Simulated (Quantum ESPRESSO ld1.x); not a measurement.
All-electron atom: Pu+ in [Rn] 5f6 7s1 (the NIST ground configuration). Calculated with ld1.x of Quantum ESPRESSO 7.5: scalar-relativistic Kohn-Sham, PW91, spin-unpolarised, spherical densities, point nucleus.

Unscreened Slater integrals over Kohn-Sham orbitals (eV).

F0(5f,5f): 17.842
F2(5f,5f): 8.5889
F4(5f,5f): 5.5185
F6(5f,5f): 4.0199
F0(5f,7s): 8.1601
G3(5f,7s): 0.61484
F0(5f,6p): 15.116
F2(5f,6p): 6.8678
G2(5f,6p): 4.9477
G4(5f,6p): 3.5592
F0(5f,6s): 17.384
G3(5f,6s): 5.6860
F0(5f,5d): 21.705
F2(5f,5d): 9.8512
F4(5f,5d): 6.2372
G1(5f,5d): 11.437
G3(5f,5d): 7.0312
G5(5f,5d): 5.0044
F0(7s,7s): 6.5117
F0(7s,6p): 7.9742
G1(7s,6p): 0.82210
F0(7s,6s): 8.1667
G0(7s,6s): 0.32215
F0(7s,5d): 8.4689
G2(7s,5d): 0.27708
F0(6p,6p): 13.823
F2(6p,6p): 7.5346
F0(6p,6s): 15.192
G1(6p,6s): 9.3535
F0(6p,5d): 16.961
F2(6p,5d): 5.5147
G1(6p,5d): 1.6004
G3(6p,5d): 1.5232
F0(6s,6s): 17.273
F0(6s,5d): 20.379
G2(6s,5d): 3.5115
F0(5d,5d): 28.997
F2(5d,5d): 15.355
F4(5d,5d): 10.461

Derived for the open shells (J is the average intra-shell exchange parameter used in DFT+U). 5f: F4/F2 = 0.643, F6/F2 = 0.468, J = (286 F2 + 195 F4 + 250 F6)/6435 = 0.7051 eV.

Cost: the calculation behind this took 0.93 s on one thread (processor not recorded).
